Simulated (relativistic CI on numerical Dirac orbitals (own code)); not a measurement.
# Energy levels of Bk

These numbers are calculated, not measured: Dirac-Coulomb-Breit CI, separate exchange-only KLI orbitals for each configuration, model QED, valence Slater integrals scaled by 0.85, configuration energies shifted to the measured levels that pair with them (semi-empirical) (own radial code, finite nucleus).

Configuration list (outside the closed core [Rn]): 5f⁹7s², 5f⁸7s²6d, 5f⁸7s²7p, 5f⁹7p², 5f⁸7s²9s, 5f¹⁰7s, 5f⁸7s8s², 5f⁸7s²8s, 5f¹¹, 5f⁹8s², 5f¹⁰8s. Levels of other configurations are missing.

The lowest level is 5f⁹7s² ⁶H°15/2, with 70 % of that term; Hund's rules for 5f⁹7s² give ⁶H° with J = 15/2, in agreement.

```csv
No.,Configuration,Term,J,E (cm⁻¹),%,Next component (%),Landé g
1,5f⁹7s²,⁶H°,15/2,0.0,70,22 ⁴I°,1.288
2,5f⁹7s²,⁶H°,13/2,6503.1,81,12 ⁴I°,1.255
3,5f⁹7s²,⁶F°,11/2,6525.5,39,26 ⁴G°,1.311
4,5f⁹7s²,⁴F°,9/2,6622.7,38,30 ⁶F°,1.299
5,5f⁸(7F)6d,⁸G,13/2,8610.8,38,27 ⁸F,1.429
6,5f⁸(7F)6d,⁸F,11/2,9033.2,30,20 ⁸D,1.483
7,5f⁸(7F)6d,⁸G,15/2,9795.1,67,19 ⁶H,1.418
8,5f⁹7s²,⁶H°,11/2,10008.9,42,38 ⁶F°,1.299
9,5f⁸(7F)6d,⁸D,9/2,10825.2,29,25 ⁸F,1.558
10,5f⁹7s²,⁶H°,9/2,11095.7,50,20 ⁶F°,1.156
11,5f⁹7s²,⁴D°,3/2,11751.1,31,28 ⁶F°,1.165
12,5f⁹7s²,⁶F°,7/2,11932.6,50,22 ⁴F°,1.241
13,5f⁹7s²,⁶H°,7/2,12625.1,46,19 ⁴G°,0.997
14,5f⁸(7F)6d,⁸G,7/2,12755.0,41,21 ⁸F,1.417
15,5f⁸(7F)6d,⁸G,9/2,13094.0,44,12 ⁶F,1.431
16,5f⁸(7F)6d,⁸G,11/2,13397.5,37,33 ⁸D,1.469
17,5f⁸(7F)6d,⁸G,5/2,13578.7,29,23 ⁸F,1.514
18,5f⁹7s²,⁶H°,5/2,13615.0,40,21 ⁴G°,0.682
19,5f⁹7s²,²K°,15/2,13736.0,25,17 ⁶H°,1.090
20,5f⁸(7F)6d,⁸H,17/2,14241.3,74,21 ⁶I,1.375
21,5f⁹7s²,⁶F°,5/2,14439.7,51,16 ⁶H°,1.082
22,5f⁸(7F)6d,⁸F,13/2,14798.4,50,18 ⁸G,1.452
23,5f⁸(7F)6d,⁸D,7/2,14920.1,41,15 ⁸F,1.623
24,5f⁹7s²,⁶F°,1/2,15017.0,55,35 ⁴D°,-0.278
25,5f⁸(7F)6d,⁸G,3/2,15162.3,57,18 ⁶F,1.127
26,5f⁸(7F)6d,⁸G,1/2,15753.4,62,21 ⁶F,-0.521
27,5f⁸(7F)6d,⁸H,11/2,15774.1,21,17 ⁶G,1.354
28,5f⁸(7F)6d,⁸G,5/2,15977.2,34,21 ⁸D,1.548
29,5f⁸(7F)6d,⁶H,15/2,16111.7,33,32 ⁸H,1.329
30,5f⁸(7F)6d,⁸P,9/2,16444.2,23,21 ⁸F,1.504
```

Energies count from the lowest computed level; ° marks odd parity. Percentages are summed over parent terms; the parents shown are those of the largest component, closed shells are left out there. The list stops below the first level whose count of f electrons has no measured partner.

The mean weight of the leading LS term, summed over parents, in these 30 levels is 44 %, and that of the leading jj configuration (from the same eigenvectors) 42 %.

Configurations whose levels could be paired with our table of measured levels were shifted onto them, all but the ground configuration, by the median error of their levels; single terms can still be off by 1,000 to 2,000 cm⁻¹ or more, and rates follow the energies as ν³ (E1, M1) or ν⁵ (E2). The others borrow a shift and can be off by several thousand cm⁻¹ or more. The fine structure of a lone outer electron comes out too small, for d and f at times inverted, and misplaced configurations move strength between like terms.

LS names give the leading component of a level, which can be under half, so a name can repeat, a term be missing and a line seem to break the LS rules.

Cost: the run behind this needed 37 s on one thread (processor not recorded).
